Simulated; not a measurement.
The numbers below are computed, except where a source is named.
Mc, configuration [Rn] 5f14 6d10 7s2 7p3 (a chosen configuration; the ground configuration is not known). Code: a radial shooting solver on a logarithmic mesh with Libxc functionals. Model: scalar-relativistic Kohn-Sham, PBE, spin-polarised, spherical densities, point nucleus; open shells are filled with parallel spins first (spin-orbit coupling, left out, can overturn this in heavy ions).

Local quantities along the radius. ELF = 1/(1 + alpha^2) is the electron localisation function; alpha = (tau - tau_W)/tau_unif compares the Pauli kinetic energy density with that of the uniform gas (summed over spins); s = |grad rho|/(2 (3 pi^2)^(1/3) rho^(4/3)) is the reduced gradient; r v_xc is r times the local exchange-correlation potential of spin up (hartree bohr). tau is taken from the large components.

r (bohr)	ELF	alpha	s	r v_xc
0.0006014	1.000	0.01039	1.249	-0.1900
0.0008282	1.000	0.01380	1.072	-0.2140
0.001141	1.000	0.01901	0.9420	-0.2444
0.001583	0.999	0.02781	0.8489	-0.2826
0.00218	0.998	0.04315	0.7936	-0.3258
0.003003	0.995	0.07313	0.7710	-0.3723
0.004135	0.981	0.1384	0.7792	-0.4176
0.005695	0.920	0.2953	0.8081	-0.4559
0.007842	0.688	0.6731	0.8125	-0.4833
0.01089	0.374	1.293	0.6682	-0.5040
0.01499	0.373	1.298	0.3898	-0.5628
0.02065	0.632	0.7635	0.2870	-0.7112
0.02843	0.759	0.5628	0.3755	-0.8413
0.03916	0.583	0.8458	0.4828	-0.8825
0.05392	0.347	1.372	0.3267	-0.8960
0.07485	0.605	0.8082	0.2023	-1.130
0.1031	0.644	0.7436	0.3734	-1.247
0.142	0.342	1.386	0.3014	-1.186
0.1955	0.635	0.7577	0.1952	-1.473
0.2692	0.589	0.8351	0.4644	-1.464
0.3708	0.320	1.456	0.2853	-1.282
0.5106	0.649	0.7356	0.2819	-1.548
0.7088	0.476	1.048	0.4678	-1.430
0.9761	0.493	1.015	0.4415	-1.342
1.344	0.560	0.8866	0.5553	-1.265
1.851	0.479	1.044	0.7493	-1.125
2.549	0.497	1.006	0.9455	-1.026
3.511	0.612	0.7957	1.257	-0.8990
4.873	0.486	1.029	2.232	-0.6218
6.711	0.129	2.603	4.999	-0.4778
9.242	0.006	13.27	15.79	-0.2758

On this mesh the ELF has minima near r = 0.013, 0.054, 0.14, 0.37, 0.83, 2.2 bohr, which separate the shells, and maxima near 0.028 (0.76), 0.088 (0.69), 0.23 (0.70), 0.51 (0.65), 1.3 (0.56), 3.5 (0.61).

Time and hardware: the run behind this took 0.59 s of wall time on one thread (processor not recorded).
